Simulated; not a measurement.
A set of 12 reactions (ligand exchange), with CCSD(T)/CBS values in kJ/mol:

| reaction | ΔE |
| --- | --- |
| `FC[SiH](F)[SiH3]` + `C=C(O)S` → `C=C(S)O[SiH3]` + `FC[SiH2]F` | -87.9 |
| `C[O][Sc]([CH3])[F]` + `O[SiH3]` → `C[O][Sc]([CH3])[O][SiH3]` + H–F | 18.4 |
| `[SiH3][SiH2]C[SeH]` + `O[Si](O)(F)F` → `O[Si](F)(F)O[SiH3]` + `[SiH3]C[SeH]` | -100.9 |
| `FC[CH2][InH][SH]` + `CNC` → `C[N](C)[InH][SH]` + `CCF` | -24.9 |
| `CBCBC` + `O[SiH](O)F` → `CBO[SiH](O)F` + `CBC` | -117.5 |
| `F[SiH2]S[SiH2]F` + HCl → `F[SiH2]S[SiH2]Cl` + H–F | 37.0 |
| `C[SiH2][SiH2]C` + NH₃ → `C[SiH2][SiH2]N` + CH₄ | -45.0 |
| `FC[SiH](F)[SiH3]` + `[OH][Al]([F])[Cl]` → `[F][Al]([Cl])[O][SiH3]` + `FC[SiH2]F` | -113.0 |
| `[F][Ti]([F])([F])[c]1ccccc1` + CH₃NH₂ → `C[NH][Ti]([F])([F])[F]` + `c1ccccc1` | -100.4 |
| `C#[C][Ge]([F])([Cl])[Cl]` + H₂S → `[F][Ge]([SH])([Cl])[Cl]` + `C#C` | -34.0 |
| `[NH2][Ta]([F])([F])=[S]` + HCl → `[NH2][Ta]([F])(=[S])[Cl]` + H–F | 0.6 |
| `CBO[SiH2]C` + `BS` → `BSBC` + `C[SiH2]O` | 74.3 |

Gas-phase electronic energies from the program, PBE0-D4/def2-TZVP geometries. CCSD(T)/CBS is the MP2 limit (def2-TZVPP, def2-QZVPP) plus CCSD(T) − MP2 in def2-TZVPP, frozen cores. This one scheme is used for every species. Functionals use def2-TZVPP. B3LYP here is the variant with VWN-RPA as its local correlation; programs differ in this. Elements past krypton have def2 core potentials. For Ge, In, Sc, Se, Ta, Ti outer-core shells are correlated without core-valence functions, which leaves a few kJ/mol of doubt a bond. Scalar relativity is left out up to krypton. One conformer a species, not always the lowest. Close contacts that the SMILES don't draw, and that count in the energies: In···F 2.64 Å in `FC[CH2][InH][SH]`.

Q: Give the mean, mean absolute and largest difference (level minus CCSD(T)/CBS, kJ/mol) for: PBE-D4, r2SCAN-D4, ωB97X-V, ωB97M-V, B2PLYP, B3LYP, HF/def2-TZVPP, MP2/def2-TZVPP, SCS-MP2/def2-TZVPP, CCSD/def2-TZVPP, MP2/def2-QZVPP, SCS-MP2/def2-QZVPP, HF/CBS(def2), MP2/CBS(def2). (Best estimate.)

A: the program gave:
| level | mean | mean absolute | largest |
| --- | --- | --- | --- |
| PBE-D4 | 8.8 | 11.8 | 29.7 |
| r2SCAN-D4 | 4.2 | 6.2 | 17.3 |
| ωB97X-V | 4.1 | 5.4 | 17.7 |
| ωB97M-V | 2.8 | 4.6 | 15.7 |
| B2PLYP | 0.2 | 6.1 | 14.0 |
| B3LYP | 2.7 | 8.1 | 20.1 |
| HF/def2-TZVPP | -4.6 | 15.6 | -36.2 |
| MP2/def2-TZVPP | -2.7 | 4.3 | -10.7 |
| SCS-MP2/def2-TZVPP | -2.3 | 5.8 | -13.8 |
| CCSD/def2-TZVPP | 1.4 | 4.5 | 8.0 |
| MP2/def2-QZVPP | -3.9 | 4.5 | -11.5 |
| SCS-MP2/def2-QZVPP | -3.4 | 5.3 | -14.1 |
| HF/CBS(def2) | -5.4 | 16.7 | -40.1 |
| MP2/CBS(def2) | -4.4 | 4.8 | -13.5 |

The largest T1 diagnostic in the set is 0.023, for `C[NH][Ti]([F])([F])[F]` (customary mark 0.02).

CCSD(T)/CBS is a level of theory with its own doubt, and the functionals carry their triple-zeta basis error, so these figures describe this set and don't rank the functionals.

Wall-clock times of runs on species here (2 to 15 atoms): PBE-D4/def2-TZVPP single point (43 runs), 0.2 to 9.5 s each on 2 to 4 threads, plus one NVIDIA H100 GPU for 3 of the runs; CCSD(T)/def2-QZVPP single point (10 runs), 0.75 to 12 s each on 2 threads, plus one NVIDIA H100 GPU for 3 of the runs; MP2/def2-QZVPP single point (33 runs), 3.7 to 39 s each on 2 to 4 threads, plus one NVIDIA H100 GPU for 4 of the runs; PBE0-D4/def2-TZVP vibrational analysis (38 runs), 1.2 s to 3.7 min each on 2 to 4 threads, plus one NVIDIA H100 GPU for 2 of the runs. They ran on various AMD EPYC, Arm Neoverse and Intel Xeon processors (where recorded). Some hosts and some GPUs were shared, so the times are rough. The program was a development build.
